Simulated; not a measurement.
Reactions of `CC(C)=C[SiH3]`.

Gas-phase electronic energies from the program, PBE0-D4/def2-TZVP geometries. CCSD(T)/CBS adds triple-zeta CCSD(T) − MP2 to the extrapolated MP2 energy (def2 sets, frozen cores). This one scheme is used for every species. Double bonds are as drawn, so ΔE can hold a change between cis and trans. Functionals use def2-TZVPP. Elements past krypton have def2 core potentials. For Cd, Ga outer-core shells are correlated without core-valence functions, which leaves a few kJ/mol of doubt a bond. Scalar relativity is left out up to krypton. One conformer a species, not always the lowest.

| reaction | PBE0-D4 (kcal/mol) | PBE-D4 (kcal/mol) | CCSD/CBS(def2) (kcal/mol) |
| --- | --- | --- | --- |
| `CC(C)=C[SiH3]` + `[OH][Cd][OH]` → `[OH][Cd][O][SiH3]` + isobutene | -23.8 | -21.5 | -26.9 |
| `CC(C)=C[SiH3]` → `C[SiH]1CCC1` | -14.3 | -12.4 | -11.5 |
| `CC(C)=C[SiH3]` → `C/C=C\C[SiH3]` | 2.2 | 2.2 | 2.2 |
| `CC(C)=C[SiH3]` → `CC/C=C/[SiH3]` | 3.0 | 3.3 | 2.0 |
| `CC(C)=C[SiH3]` + `CC(C)[O][GaH][F]` → `[F][GaH][O][SiH3]` + `CC(C)=CC(C)C` | -30.4 | -28.0 | -33.9 |
| `CC(C)=C[SiH3]` + NH₃ → `C/C(N)=C\[SiH3]` + CH₄ | -3.4 | -3.9 | -0.5 |
| `CC(C)=C[SiH3]` → `[SiH3]C1CCC1` | 7.6 | 9.5 | 9.7 |
| `CC(C)=C[SiH3]` → `C/C=C(\C)[SiH3]` | 1.8 | 1.6 | 2.0 |
| `CC(C)=C[SiH3]` → `C/C=C/[SiH2]C` | -7.5 | -7.4 | -8.2 |
| `CC(C)=C[SiH3]` → isobutene + `[SiH2]` | 58.9 | 57.2 | 54.4 |

Q: Give the CCSD(T)/CBS values in the same order. (Estimate.)

A: Computed: -25.9, -11.3, 2.4, 2.3, -33.0, -0.6, 10.0, 2.0, -7.9, 55.8 kcal/mol.

Largest T1 diagnostic: 0.017, for `[OH][Cd][OH]`.

Wall times of runs on species here (3 to 21 atoms): PBE0-D4/def2-TZVPP single point (17 runs), 0.25 to 8.5 s each on 2 to 4 threads, plus one NVIDIA H100 GPU for 2 of the runs; CCSD(T)/def2-TZVPP single point (17 runs), 0.35 s to 20 min each on 2 to 4 threads, plus one NVIDIA H100 GPU for 3 of the runs. They ran on various AMD EPYC, Arm Neoverse and Intel Xeon processors (where recorded). Some hosts and some GPUs were shared with other jobs. The program was a development build.
